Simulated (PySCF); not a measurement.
Match the calculated data to a structure.

All candidates are C7H14GeO.

- Polarisability: 116.6 au [B3LYP/def2-SVPD]
- 1H NMR: chemical shifts (computed TMS as zero) by class: 5.37 (3 H), 3.72 (2 H), 2.26 (2 H), 2.06 (1 H), 0.91 (6 H) ppm [GIAO KT2/pcSseg-1]
- 13C NMR: chemical shifts (computed TMS as zero) by class: 79.7 (1 C), 79.0 (1 C), 69.9 (1 C), 39.7 (1 C), 30.2 (1 C), 25.2 (2 C) ppm [GIAO KT2/pcSseg-1]
- UV, strongest line: among the 10 lowest singlet transitions: S6 at 6.76 eV (183 nm, f = 0.016) [TDDFT B3LYP/def2-SVPD]
- UV, first state: lowest singlet excitation: 6.15 eV (202 nm, f = 0.003) [TDDFT B3LYP/def2-SVPD]
- Rotational structure: rotational constants A, B, C: 1.612, 0.736, 0.580 GHz [PBE0-D3(BJ)/def2-SVP]
- NMR, other nuclei: isotropic shieldings of nuclei other than C and H, by class: 314 (1 O), 1373 (1 Ge) ppm [GIAO KT2/pcSseg-1]
- Triplet: lowest triplet excitation (Tamm–Dancoff): 5.34 eV [TDA B3LYP/def2-SVPD]

Electronic properties: PySCF, gas phase, density fitting. Levels stand in brackets. Geometry: PBE0-D3(BJ)/def2-SVP, one conformer, isolated molecule. Relativistic effects, spin–orbit coupling among them, are left out although an element past zinc is present. NMR classes are plain means over equivalent atoms (diastereotopic ones count apart unless rotation or inversion swaps them), as if these changed places fast.

Question: Which candidate is it?
A. `C#CCC(C)(C)C[O][GeH3]`
B. `CC[C@@H]1C=C[C@@H](OC)[GeH2]1`
C. `C[C@@]1([O][GeH3])C[C@H]2C[C@@H]1C2`

Answer: A. It is `C#CCC(C)(C)C[O][GeH3]`. Numbering: `[CH:1]#[C:2][CH2:3][C:4]([CH3:5])([CH3:6])[CH2:7][O:8][GeH3:9]`. 7 carbons fall into 6 classes; from least to most shielded: sp3 carbon bound to oxygen [C7] (79.7 ppm), alkyne carbon [C2] (79.0 ppm), terminal alkyne carbon [C1] (69.9 ppm), quaternary sp3 carbon [C4] (39.7 ppm), propargylic carbon [C3] (30.2 ppm), methyl carbon [C5/C6] (25.2 ppm, 2 C, up to 2.5 ppm apart in this geometry). Hydrogen classes from least to most shielded: 3 H on a germanium bonded to O and 3 H, Ge9 (5.37 ppm), 2 H on an sp3 carbon bound to oxygen, C7 (3.72 ppm), 2 H on a propargylic carbon, C3 (2.26 ppm, a mean of values up to 0.7 ppm apart in this geometry), 1 H on a terminal alkyne carbon, C1 (2.06 ppm), 6 H on 2 methyl carbons, C5/C6 (0.91 ppm, a mean of values up to 1.2 ppm apart in this geometry). The other shieldings belong to: 314 ppm, oxygen bonded to C and Ge [O8]; 1373 ppm, germanium bonded to O and 3 H [Ge9]. The optimised geometry has point group C1 and is an asymmetric top. NMR values of atoms bound to Ge lack the spin–orbit term that these neighbours bring.

The others, at the same levels:
- `C[C@@]1([O][GeH3])C[C@H]2C[C@@H]1C2` fails: it has 7 carbon classes against 6; its computed 13C shifts are 83.3 (1 C), 53.7 (1 C), 48.8 (1 C), 45.1 (1 C), 41.9 (1 C), 41.4 (1 C), 23.5 (1 C) ppm, 1H shifts are 5.03 (3 H), 2.43 (1 H), 2.28 (1 H), 1.87 (1 H), 1.82 (1 H), 1.79 (1 H), 1.68 (1 H), 1.64 (1 H), 1.45 (3 H), 1.26 (1 H) ppm and lowest singlet excitation is 6.30 eV (197 nm, f = 0.010) (against 6.15 eV).
- `CC[C@@H]1C=C[C@@H](OC)[GeH2]1` fails: it has 7 carbon classes against 6; its computed 13C shifts are 142.4 (1 C), 128.4 (1 C), 80.2 (1 C), 59.3 (1 C), 39.0 (1 C), 31.8 (1 C), 18.6 (1 C) ppm, 1H shifts are 6.51 (1 H), 6.06 (1 H), 4.36 (1 H), 4.25 (1 H), 3.99 (1 H), 3.36 (3 H), 2.39 (1 H), 1.91 (1 H), 1.03 (3 H), 1.01 (1 H) ppm and lowest singlet excitation is 5.62 eV (220 nm, f = 0.011) (against 6.15 eV).

Each candidate is one conformer, not necessarily the lowest. The conformers computed, where there is a choice (atom-mapped SMILES and torsion angles):
- `[CH:1]#[C:2][CH2:3][C:4]([CH3:5])([CH3:6])[CH2:7][O:8][GeH3:9]`: C2–C3–C4–C5 64°, C3–C4–C7–O8 -58°, C4–C7–O8–Ge9 113°

The conformers of `C[C@@]1([O][GeH3])C[C@H]2C[C@@H]1C2` and `CC[C@@H]1C=C[C@@H](OC)[GeH2]1` aren't listed.

Wall-clock times with 23 atoms in the input: KT2/pcSseg-1 NMR shielding (3 runs), 78 s to 2.2 min each; PBE0-D3(BJ)/def2-SVP geometry optimisation, 4.9 min; TDDFT B3LYP/def2-SVPD (3 runs), 9.9 to 19 min each. They ran on one thread of various Arm Neoverse processors. This isn't a like-for-like benchmark. The hosts were shared with other jobs.
